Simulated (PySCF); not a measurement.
Calculation: B3LYP-D3(BJ)/def2-TZVP // r2SCAN-D4/def2-SVP in PySCF 2.14.0. All species are isolated molecules in the gas phase. One relaxed conformer stands for a flexible species; it need not be the lowest. B3LYP has the VWN-RPA correlation part, as in Gaussian. 

Reference species: [Zr(OCH3)4] (neutral, multiplicity 1).

- mean distance from the central atom to its bonded neighbours: 1.939 Å
- coordination number: 4
- HOMO: -7.28 eV
- LUMO: -0.11 eV

Changed species: [Zr(OCH3)3(Br)] (1 of 4 OCH3 replaced by Br; the reference has 0 of 4 OCH3 replaced by Br).

Q: Give the shifts of the mean distance from the central atom to its bonded neighbours, coordination number, HOMO and LUMO.

A: the mean distance from the central atom to its bonded neighbours rises by 0.139 Å, to 2.078 Å; the coordination number stays essentially unchanged; the HOMO decreases by 0.24 eV, to -7.52 eV; the LUMO decreases by 0.37 eV, to -0.48 eV.
